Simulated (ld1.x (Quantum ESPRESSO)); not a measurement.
**Configuration tests for francium (TM)**

ld1.x (Quantum ESPRESSO) 7.5 input, shortened:

```
&input
   title='Fr', zed=87., rel=1, dft='BP', iswitch=3,
   config='[Rn] 6d0.5 7s0.5 7p0'
 /
 &inputp
   pseudotype=2, tm=.true., lloc=-1, rcloc=2.10,
   nlcc=.true., rcore=2.30
 /
3
6S  1  0   2.00   0.00  2.55  2.55  0.0
6P  2  1   6.00   0.00  2.80  2.80  0.0
6D  3  2   0.50   0.00  4.20  4.20  0.0
 &test
   configts(1)='6s2 6p6 6d0.5 7s0.5 7p0'
 /
```

Occupied shells without a wave of their own: 7s. They enter only through the test configuration that unscreens the potential, and ld1.x also counts them in the model core charge.

Energies are relative to the spin-unpolarised reference configuration 6s2 6p6 6d0.5 7s0.5 7p0; without spin polarisation the order of configurations can differ from experiment. Not all tests gave a result: 4 of 7 tests not solved or not reliable. Left out of the table: 6s2 6p6 6d0 7s1 7p0 (an occupied level unbound or not found, printed error -2.0 eV); 6s2 6p6 6d0 7s0.5 7p0 (an occupied level unbound or not found, printed error -627 meV); 6s1 6p6 6d0 7s1 7p0 (an occupied level unbound or not found, printed error -6.2 eV); 6s2 6p5 6d0 7s1 7p0 (an occupied level unbound or not found, printed error -5.2 eV).

ld1.x takes every shell without a wave as core, so the model core holds the 7s electrons as well and exchange and correlation see them twice. This cancels in the reference configuration, but the file is broken for other ones, and its errors say nothing about a proper core correction.

```tsv
valence configuration	charge	ΔE all-electron (eV)	error AE − PS (meV)
6s2 6p6 6d0 7s0 7p0	+1	3.119	-192
6s2 6p6 6d0 7s0 7p1	0	0.664	+410
6s2 6p6 6d1 7s0 7p0	0	0.969	+657
```

Levels in the configuration 6s2 6p6 6d0 7s0 7p1:

| level | all-electron (eV) | pseudo (eV) |
| --- | --- | --- |
| 6s | -30.076 | -33.019 |
| 6p | -13.752 | -15.721 |
| 7p | -1.336 | -1.595 |

These tests converged, but a pseudo level misses the all-electron one widely, so the file describes the atom poorly there or has found another state: 6s2 6p6 6d0 7s0 7p0: 6s by 3.5 eV; 6s2 6p6 6d0 7s0 7p1: 6s by 2.9 eV; 6s2 6p6 6d1 7s0 7p0: 6s by 2.5 eV. ld1.x printed “convergence not achieved” for 3 of the counted tests; their residual had stalled under 1e-8, short of the target of 1e-14.

A Bessel basis up to 400 Ry misses an occupied level by 0.39 Ry, so cutoffs and ghosts were not judged. The potential misses its own reference levels by up to 5.3 eV, so it is not fit for use.

Time and hardware: the calculation behind this took 6.5 s of wall time on one thread (processor not recorded).
